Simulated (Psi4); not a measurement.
H$_{3}$BF$_{3}$N, triplet, at the geometry of the source list (a higher spin typed on purpose: for a closed-shell molecule this is an excited state); CISD/STO-3G (Psi4).

The Psi4 input:
```
memory 2 GB

molecule {
0 3
B    -0.10450000    0.52980000    0.66980000
F     1.15300000    0.88640000    1.00610000
F    -0.73210000   -0.22820000    1.59350000
F    -0.85430000    1.53830000    0.17730000
N     0.10540000   -0.53430000   -0.67550000
H    -0.51130000   -0.22850000   -1.42320000
H    -0.13300000   -1.47620000   -0.37730000
H     1.07680000   -0.48730000   -0.97070000
}

set {
  basis sto-3g
  reference uhf
}

energy('cisd')
print_variables()
```

Problem. Predict the main parts of the log of this Psi4 run.

Solution. 
```
Traceback (most recent call last):
  File "psi4", line 375, in <module>
  File "<string>", line 29, in <module>
  File "site-packages/psi4/driver/driver.py", line 461, in energy
  File "site-packages/psi4/driver/task_planner.py", line 255, in task_planner
  File "site-packages/psi4/driver/driver_util.py", line 222, in negotiate_derivative_type
  File "site-packages/psi4/driver/driver_util.py", line 355, in highest_analytic_derivative_available

psi4.driver.p4util.exceptions.MissingMethodError: Method=cisd is not available for any derivative level under conditions CI_TYPE=CONV, REFERENCE=UHF, FREEZE_CORE=FALSE, QC_MODULE=(auto). See https://psicode.org/psi4manual/master/introduction.html#ss-cisd. Or did you mean? ccd ccsd cisdt cisdtq qcisd lccsd ci2 ci3 ci4 ci5 ci6 ci7 ci8 ci9 ci10 ci11 ci12 ci13 ci14 ci15 ci16 ci17 ci18 ci19 ci20 ci21 ci22 ci23 ci24 ci25 ci26 ci27 ci28 ci29 ci30 ci31 ci32 ci33 ci34 ci35 ci36 ci37 ci38 ci39 ci40 ci41 ci42 ci43 ci44 ci45 ci46 ci47 ci48 ci49 ci50 ci51 ci52 ci53 ci54 ci55 ci56 ci57 ci58 ci59 ci60 ci61 ci62 ci63 ci64 ci65 ci66 ci67 ci68 ci69 ci70 ci71 ci72 ci73 ci74 ci75 ci76 ci77 ci78 ci79 ci80 ci81 ci82 ci83 ci84 ci85 ci86 ci87 ci88 ci89 ci90 ci91 ci92 ci93 ci94 ci95 ci96 ci97 ci98

Printing out the relevant lines from the Psithon --> Python processed input file:
    H     1.07680000   -0.48730000   -0.97070000
    """)
    core.IO.set_default_namespace("")
    core.set_global_option("BASIS", "sto-3g")
    core.set_global_option("REFERENCE", "uhf")
--> energy('cisd')
    print_variables()

!----------------------------------------------------------------------------------!
!                                                                                  !
!  Method=cisd is not available for any derivative level under conditions          !
!     CI_TYPE=CONV, REFERENCE=UHF, FREEZE_CORE=FALSE, QC_MODULE=(auto). See        !
!     https://psicode.org/psi4manual/master/introduction.html#ss-cisd. Or did you  !
!     mean? ccd ccsd cisdt cisdtq qcisd lccsd ci2 ci3 ci4 ci5 ci6 ci7 ci8 ci9 ci10 !
!     ci11 ci12 ci13 ci14 ci15 ci16 ci17 ci18 ci19 ci20 ci21 ci22 ci23 ci24 ci25   !
!     ci26 ci27 ci28 ci29 ci30 ci31 ci32 ci33 ci34 ci35 ci36 ci37 ci38 ci39 ci40   !
!     ci41 ci42 ci43 ci44 ci45 ci46 ci47 ci48 ci49 ci50 ci51 ci52 ci53 ci54 ci55   !
!     ci56 ci57 ci58 ci59 ci60 ci61 ci62 ci63 ci64 ci65 ci66 ci67 ci68 ci69 ci70   !
!     ci71 ci72 ci73 ci74 ci75 ci76 ci77 ci78 ci79 ci80 ci81 ci82 ci83 ci84 ci85   !
!     ci86 ci87 ci88 ci89 ci90 ci91 ci92 ci93 ci94 ci95 ci96 ci97 ci98             !
!                                                                                  !
!----------------------------------------------------------------------------------!
```

The input was rejected before any calculation.
